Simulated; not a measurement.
The numbers below are computed, except where a source is named.
All-electron atom: Zn in [Ar] 3d9 4s2 4p1 (not the ground configuration).

Level of theory: scalar-relativistic Kohn-Sham, r2SCAN, spin-unpolarised, spherical densities, finite nucleus; meta-GGA in the generalised Kohn-Sham scheme; Fermi nuclear charge, rms radius 3.9283 fm (a radial shooting solver on a logarithmic mesh with Libxc functionals).

Energy parts (eV):
part                       energy
total                  -48866.998
kinetic                 49647.066
electron-nucleus      -117518.093
Hartree                 20946.017
exchange-correlation    -1941.988

Orbitals (lengths in bohr, moments of r in powers of bohr; <r^-3> diverges for s and p1/2):
\begin{tabular}{lrrr}
orbital & occ. & eigenvalue (eV) & <r^-3> \\ \hline
1s & 2 & -9563.723 & - \\
2s & 2 & -1179.400 & - \\
2p & 6 & -1021.735 & 794.9 \\
3s & 2 & -142.7037 & - \\
3p & 6 & -95.0517 & 103.9 \\
3d & 9 & -18.6539 & 10.18 \\
4s & 2 & -8.9527 & - \\
4p & 1 & -2.5555 & 3.705 \\
\end{tabular}

The highest occupied level is 4p at -2.555 eV. The electron density at the nucleus is 2.533e+04 e/bohr^3 (large components only).

Timing: the calculation behind this took 0.13 s (wall time) on one thread (processor not recorded).
